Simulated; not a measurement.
A set of 12 reactions (isomerisation), with CCSD(T)/CBS values in kJ/mol:

```csv
reaction,ΔE
`BN=C=O` → `OC1=NB1`,140.2
`C[CH]1[SiH2][GeH2]1` → `C[SiH]1[CH2][GeH2]1`,-51.7
`C=CB(C)BCl` → `CB1CB1CCl`,149.1
`[OH][GeH2][SiH](O)O` → `O[SiH2][O][GeH2][OH]`,-50.2
`C=C[Se]CO` → `OC1([SeH])CC1`,11.8
`C/C(N)=C\[SiH3]` → `C=C([SiH3])NC`,60.2
`O=C[SiH2]F` → `F[SiH]1CO1`,-45.9
`C=C(F)[NH][AlH2]` → `FC[N]1[CH2][AlH]1`,132.8
`CC1CO1` → `C1COC1`,10.7
`N=[CH][AlH][F]` → `N=[C](F)[AlH2]`,215.2
`C=C(S)C[SeH]` → `C[Se]CC=S`,-7.7
`CBC[SiH2]O` → `BOC[SiH2]C`,83.7
```

Calculated with an electronic-structure code (gas phase, PBE0-D4/def2-TZVP geometries, no zero-point term in ΔE). CCSD(T)/CBS adds triple-zeta CCSD(T) − MP2 to the extrapolated MP2 energy (def2 sets, frozen cores). DFT in def2-TZVPP. B3LYP here is the variant with VWN-RPA as its local correlation; programs differ in this. For Ge, Se outer-core shells are correlated without core-valence functions, which leaves a few kJ/mol of doubt a bond. Scalar relativity is left out up to krypton. Each species was taken in one conformer, which may not be the lowest. Close contacts that the SMILES don't draw, and that count in the energies: H···B 1.50 Å in `CB1CB1CCl`.

Give the mean, mean absolute and largest difference (level minus CCSD(T)/CBS, kJ/mol) for: PBE0-D4, PBE, PBE0, B3LYP, HF/def2-TZVPP, MP2/def2-TZVPP, SCS-MP2/def2-TZVPP, CCSD(T)/def2-TZVPP, HF/def2-QZVPP, MP2/def2-QZVPP, SCS-MP2/def2-QZVPP, HF/CBS(def2), MP2/CBS(def2), CCSD/CBS(def2). (Estimate.)

The calculation gave: 
| level | mean | mean absolute | largest |
| --- | --- | --- | --- |
| PBE0-D4 | -3.7 | 7.2 | -19.4 |
| PBE | -3.3 | 9.8 | -27.7 |
| PBE0 | -3.9 | 7.4 | -21.5 |
| B3LYP | 3.4 | 8.1 | 25.0 |
| HF/def2-TZVPP | 9.7 | 17.9 | 63.7 |
| MP2/def2-TZVPP | -1.5 | 6.0 | 11.9 |
| SCS-MP2/def2-TZVPP | 0.7 | 4.7 | 16.7 |
| CCSD(T)/def2-TZVPP | 0.0 | 3.2 | 6.4 |
| HF/def2-QZVPP | 9.5 | 17.7 | 62.8 |
| MP2/def2-QZVPP | -1.6 | 6.8 | -13.7 |
| SCS-MP2/def2-QZVPP | 0.6 | 3.7 | 13.4 |
| HF/CBS(def2) | 9.4 | 17.7 | 62.7 |
| MP2/CBS(def2) | -1.5 | 7.0 | -16.1 |
| CCSD/CBS(def2) | 0.9 | 2.4 | 7.8 |

The largest T1 diagnostic in the set is 0.017, for `BN=C=O` (customary mark 0.02).

CCSD(T)/CBS is a level of theory with its own doubt, and the functionals carry their triple-zeta basis error, so these figures describe this set and don't rank the functionals.

Wall-clock times of runs on species here (6 to 14 atoms): PBE0-D4/def2-TZVPP single point (24 runs), 1.2 to 9.5 s each on 2 to 4 threads; MP2/def2-QZVPP single point (24 runs), 5 to 79 s each on 2 to 4 threads, plus one NVIDIA H100 GPU for 2 of the runs; PBE0-D4/def2-TZVP relaxation (24 runs), 7.5 s to 2.5 min each on 2 to 4 threads, plus one NVIDIA H100 GPU for 2 of the runs; CCSD(T)/def2-TZVPP single point (24 runs), 10 s to 16 min each on 2 to 4 threads, plus one NVIDIA H100 GPU for 2 of the runs; PBE0-D4/def2-TZVP vibrational analysis (12 runs), 36 s to 8.1 min each on 2 to 4 threads. They ran on various AMD EPYC, Arm Neoverse and Intel Xeon processors (where recorded). Some hosts and some GPUs were shared, so the times are rough. The program was a development build.
